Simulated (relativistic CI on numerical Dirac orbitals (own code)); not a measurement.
# Level scheme of Lr48+

These numbers are calculated, not measured: Dirac-Coulomb-Breit CI, orbitals from a KLI potential per configuration, model QED (radiative potential, 1s self-energy scaled to tabulated hydrogen-like ionisation energies), unscaled Slater integrals (own radial code, finite nucleus).

CI space (outside the closed core [Ar] 3d10): 4s2.4p6.4d10.4f9, 4s2.4p6.4d9.4f10, 4s2.4p6.4d8.4f11, 4s2.4p6.4d10.4f8.5s, 4s2.4p5.4d10.4f10, 4s2.4p6.4d10.4f7.5s2, 4s2.4p6.4d10.4f8.5p, 4s2.4p6.4d10.4f8.5d, 4s.4p6.4d10.4f10, 4p6.4d10.4f11, 4s.4p5.4d10.4f11, 4p6.4d10.4f9.5s2. Levels of other configurations are missing.

```
No.     Configuration  Term     J  E (cm⁻¹)   %  jj configuration (%)
 41  4s2.4p6.4d10.4f9   2F°   5/2    379693  35  4f5/2^5 4f7/2^4 (78)
 42  4s2.4p6.4d10.4f9   6F°   9/2    386446  37  4f5/2^4 4f7/2^5 (93)
 43  4s2.4p6.4d10.4f9   4I°  15/2    396550  26  4f5/2^4 4f7/2^5 (93)
 44  4s2.4p6.4d10.4f9   2I°  11/2    397344  31  4f5/2^5 4f7/2^4 (85)
 45  4s2.4p6.4d10.4f9   6F°   3/2    399418  38  4f5/2^4 4f7/2^5 (56)
 46  4s2.4p6.4d10.4f9   6F°   7/2    400052  31  4f5/2^4 4f7/2^5 (91)
 47  4s2.4p6.4d10.4f9   6H°  13/2    404000  30  4f5/2^4 4f7/2^5 (88)
 48  4s2.4p6.4d10.4f9   4F°   5/2    410354  23  4f5/2^4 4f7/2^5 (83)
 49  4s2.4p6.4d10.4f9   2I°  13/2    411931  43  4f5/2^5 4f7/2^4 (92)
 50  4s2.4p6.4d10.4f9   4K°  17/2    415275  42  4f5/2^4 4f7/2^5 (99)
 51  4s2.4p6.4d10.4f9   4M°  19/2    418673  70  4f5/2^4 4f7/2^5 (98)
 52  4s2.4p6.4d10.4f9   2P°   3/2    420144  30  4f5/2^4 4f7/2^5 (49)
 53  4s2.4p6.4d10.4f9   2P°   1/2    423131  31  4f5/2^5 4f7/2^4 (56)
 54  4s2.4p6.4d10.4f9   4F°   7/2    433456  36  4f5/2^4 4f7/2^5 (52)
 55  4s2.4p6.4d10.4f9   4P°   1/2    433774  46  4f5/2^4 4f7/2^5 (64)
 56  4s2.4p6.4d10.4f9   6P°   7/2    438420  24  4f5/2^4 4f7/2^5 (67)
 57  4s2.4p6.4d10.4f9   6P°   5/2    439066  24  4f5/2^4 4f7/2^5 (85)
 58  4s2.4p6.4d10.4f9   4G°  11/2    440489  24  4f5/2^4 4f7/2^5 (87)
 59  4s2.4p6.4d10.4f9   4K°  15/2    440582  40  4f5/2^4 4f7/2^5 (95)
 60  4s2.4p6.4d10.4f9   2O°  21/2    442308  41  4f5/2^4 4f7/2^5 (97)
 61  4s2.4p6.4d10.4f9   2H°   9/2    442850  33  4f5/2^5 4f7/2^4 (53)
 62  4s2.4p6.4d10.4f9   2M°  19/2    445044  36  4f5/2^4 4f7/2^5 (99)
 63  4s2.4p6.4d10.4f9   4I°  13/2    446012  26  4f5/2^4 4f7/2^5 (94)
 64  4s2.4p6.4d10.4f9   4G°   9/2    448863  24  4f5/2^4 4f7/2^5 (59)
 65  4s2.4p6.4d10.4f9   6P°   3/2    457247  42  4f5/2^4 4f7/2^5 (96)
 66  4s2.4p6.4d10.4f9   4K°  11/2    461696  24  4f5/2^4 4f7/2^5 (94)
 67  4s2.4p6.4d10.4f9   4G°   5/2    462672  43  4f5/2^4 4f7/2^5 (93)
 68  4s2.4p6.4d10.4f9   2L°  17/2    463759  46  4f5/2^4 4f7/2^5 (94)
 69  4s2.4p6.4d10.4f9   4F°   9/2    464671  30  4f5/2^4 4f7/2^5 (93)
 70  4s2.4p6.4d10.4f9   4H°   7/2    466987  39  4f5/2^4 4f7/2^5 (83)
```

Energies count from the lowest computed level; ° marks odd parity. Filled j subshells are mostly left out of the jj labels.

The mean weight of the leading LS term, summed over parents, in these 30 levels is 35 %, and that of the leading jj configuration (from the same eigenvectors) 82 %, so jj coupling describes them better and the LS labels are nominal.

At this charge energies of transitions that change n are usually good to better than 1 %, and those within a shell (Δn = 0) to a few per cent.

LS names give the leading component of a level, which can be under half, so a name can repeat, a term be missing and a line seem to break the LS rules.

Time and hardware: the run behind this took 13 s of wall time on one thread (processor not recorded).
